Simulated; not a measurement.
# A barrier at the coupled-cluster level

Start structure (CH8AlAsO, closed shell), relaxed at PBE0-D4/def2-TZVP:

Al1  (-0.838, 0.656, 0.159)
H2  (-2.209, 0.393, -0.608)
C3  (0.772, 1.336, -0.692)
O4  (-0.849, 0.578, 1.864)
H5  (-0.859, -1.708, -0.451)
As6  (0.349, -2.577, -0.083)
H7  (0.721, 2.427, -0.783)
H8  (0.902, 0.937, -1.702)
H9  (1.667, 1.101, -0.111)
H10  (-1.637, 0.356, 2.357)
H11  (0.720, -1.678, 1.087)
H12  (1.260, -1.820, -1.037)
(Å)

The step: CH₅AlO ([CH3][AlH][OH]) + AsH₃ → CH₆AlAsO ([CH3][Al]([OH])[AsH2]) + H₂; bonds formed: Al1–As6, H2–H5; bonds broken: Al1–H2, H5–As6. Program: an electronic-structure code. Basis: def2-TZVPP and def2-QZVPP. Cores are frozen in the correlated methods. Filled d shells of the heavier atoms are correlated. The def2 sets are not built for correlating such inner shells, so the correlated values are less sure here. Extrapolation: Hartree–Fock as exp(−7.88 √X), correlation as X^−2.97. Energies below are by CCSD(T) at an estimated basis limit (MP2 extrapolated from triple and quadruple zeta, plus CCSD(T) − MP2 in triple zeta).

Problem. What are the electronic barrier and the energy of the step, from the start structure to the end structure? (An estimate is asked for; the value comes from the calculation.)

Solution. Computed: Barrier 1.021 eV; step energy -0.379 eV (downhill); reverse barrier, their difference, 1.400 eV. Barrier and step energy count from the start structure, the reverse barrier from the end structure.

The saddle point: One imaginary mode of 1019i cm⁻¹.
```csv
pair,start (Å),saddle (Å),end (Å)
Al1–As6,3.45,2.69,2.43
H2–H5,2.50,1.11,0.75
Al1–H2,1.59,1.72,2.70
H5–As6,1.53,1.89,3.71
```

Zero-point energy (harmonic, PBE0-D4): ZPE is 2.155 eV at the start and 2.116 eV at the saddle, so the barrier goes from 1.021 to 0.982 eV.

The T1 diagnostic stays at or below 0.012.

Labels in which every atom is bracketed show which atoms are joined, not bond orders.

For scale, one of the runs: CCSD(T)/def2-TZVPP, 264 basis functions, launched by `dft run in.yaml --threads 8 --pin off --events-out ev --progress --plain --max-ram 19148MiB`. The run took 2.4 min on 8 CPU threads of an Arm Neoverse V1 (shared host), with 6.4 GiB of host memory at its peak.
